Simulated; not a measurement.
C₇H₁₀MnO₄P⁺, that is trans-MnH(PMe3)(CO)4 with one electron fewer. Charge 1, multiplicity 2. Geometry PBE-D4/def2-SVP, that of the neutral singlet; atoms count from 1.

```xyz
23

Mn    1.502   -0.054    0.568
H     2.972   -0.163    1.089
P    -0.621    0.050   -0.218
C    -0.762    0.046   -2.058
C    -1.692   -1.373    0.265
C    -1.664    1.498    0.249
H    -1.820    0.066   -2.389
H    -0.269   -0.862   -2.457
H    -0.232    0.932   -2.462
H    -1.221   -2.314   -0.080
H    -1.766   -1.410    1.369
H    -2.708   -1.290   -0.171
H    -1.757    1.547    1.351
H    -1.177    2.431   -0.095
H    -2.674    1.422   -0.202
C     1.246    1.522    1.444
O     1.058    2.529    1.995
C     1.644   -1.619   -0.344
O     1.698   -2.618   -0.941
C     1.326   -0.955    2.129
O     1.305   -1.526    3.143
C     2.460    0.804   -0.707
O     3.151    1.338   -1.475
```

Problem. Estimate the Mulliken populations from the PBE0/def2-SVP orbitals of the program.

Solution. 
```csv
atom,charge (e),spin (α − β),d electrons
Mn1,-1.14,1.22,5.71
H2,0.17,-0.04,–
P3,0.17,-0.06,–
C4,-0.20,0.02,–
C5,-0.20,0.02,–
C6,-0.21,0.00,–
H7,0.13,0.00,–
H8,0.12,0.00,–
H9,0.12,0.00,–
H10,0.12,0.00,–
H11,0.12,0.00,–
H12,0.13,0.00,–
H13,0.12,0.00,–
H14,0.12,0.00,–
H15,0.12,0.00,–
C16,0.31,-0.06,–
O17,0.00,-0.01,–
C18,0.31,-0.06,–
O19,0.00,-0.01,–
C20,0.33,-0.06,–
O21,0.02,0.06,–
C22,0.33,-0.06,–
O23,0.02,0.05,–
```
Mulliken values depend strongly on the basis.

Problem. Where does the spin sit?

Solution. Summed by element: Mn 1.22, H -0.04, P -0.06, C -0.21, O 0.09, of 1 unpaired in all. Largest on single atoms: Mn1 1.22, C22 -0.06, C20 -0.06.

Problem. And the Mayer bond orders between heavy atoms (over 0.3)?

Solution. Mn1–P3 0.90 (2.27 Å); Mn1–C16 1.24 (1.82 Å); Mn1–C18 1.23 (1.82 Å); Mn1–C20 1.17 (1.81 Å); Mn1–C22 1.17 (1.81 Å); P3–C4 1.01 (1.85 Å); P3–C5 1.01 (1.85 Å); P3–C6 1.02 (1.84 Å); C16–O17 2.43 (1.16 Å); C18–O19 2.41 (1.16 Å); C20–O21 2.46 (1.16 Å); C22–O23 2.46 (1.16 Å).
